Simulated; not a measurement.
Basis sets compared for C₂H₂₈Sn₁₃, a nanocrystal cut from the lattice of tin (2 of the caps CH3). Charge 0, multiplicity 1. Geometry PBE-D4/def2-SVP. The program on 2 threads of AMD EPYC 7R13 on a shared host and a share (18 GiB) of an NVIDIA H100 80GB HBM3; times are rough, and most runs start from earlier orbitals.

```xyz
43

Sn    4.445   -0.741   -3.620
Sn   -1.106    3.745    2.476
Sn    1.733    1.445   -0.428
Sn   -0.472   -2.552    0.503
Sn    2.170   -4.759   -2.703
Sn   -3.350   -0.232    3.484
Sn    2.156    0.824   -3.140
Sn    4.468   -3.201   -2.259
Sn   -0.607    2.992   -0.190
Sn   -1.349    1.586    4.259
Sn   -0.258   -3.447   -2.157
Sn   -2.962   -1.305    0.909
Sn    1.688   -0.874    1.164
C    -5.289    0.776    3.571
C    -0.441    4.747   -1.485
H     4.591   -1.045   -5.324
H     5.846    0.174   -3.152
H    -2.569    4.685    2.546
H     0.173    4.795    3.009
H     3.088    2.412    0.089
H    -0.393   -3.952    1.537
H     2.177   -5.297   -4.355
H     2.261   -6.184   -1.713
H    -5.457    1.157    4.596
H    -5.300    1.621    2.857
H    -6.091    0.060    3.307
H    -3.377   -1.556    4.615
H     2.286    2.307   -4.042
H     0.761   -0.007   -3.754
H     5.862   -4.106   -2.767
H     4.640   -2.909   -0.559
H    -0.254    4.414   -2.524
H    -1.385    5.323   -1.445
H     0.396    5.383   -1.144
H    -1.940    2.028   -0.757
H     0.185    0.788    4.395
H    -1.737    2.210    5.836
H    -0.423   -2.086   -3.221
H    -1.574   -4.526   -2.509
H    -3.138   -0.050   -0.278
H    -4.211   -2.472    0.581
H     3.176   -1.748    0.956
H     1.582   -0.421    2.837
```

In the def2 sets Sn takes a core potential; there is no spin–orbit coupling. Single mean-field runs in def2-SVP, def2-TZVP are fitted with def2-universal-jkfit.

Binding counts from free atoms (Sn triplet, C triplet, H doublet) in the same basis, without a counterpoise term.

```tsv
level	functions	energy (Eh)	HOMO (eV)	LUMO (eV)	binding per atom (eV)	wall time
PBE-D4/def2-SVP	506	-2878.8167	-5.84	-2.48	2.65	4.1 s
PBE0-D4/def2-SVP (with forces)	506	-2879.0027	-6.69	-1.77	2.64	6.5 s
```

Question: Estimate the rows for PBE-D4/def2-TZVP, PBE0-D4/def2-TZVP.

Answer: 
```tsv
level	functions	energy (Eh)	HOMO (eV)	LUMO (eV)	binding per atom (eV)	wall time
PBE-D4/def2-TZVP	880	-2879.0154	-5.90	-2.61	2.65	6.5 s
PBE0-D4/def2-TZVP	880	-2879.1848	-6.72	-1.87	2.65	7 s
```
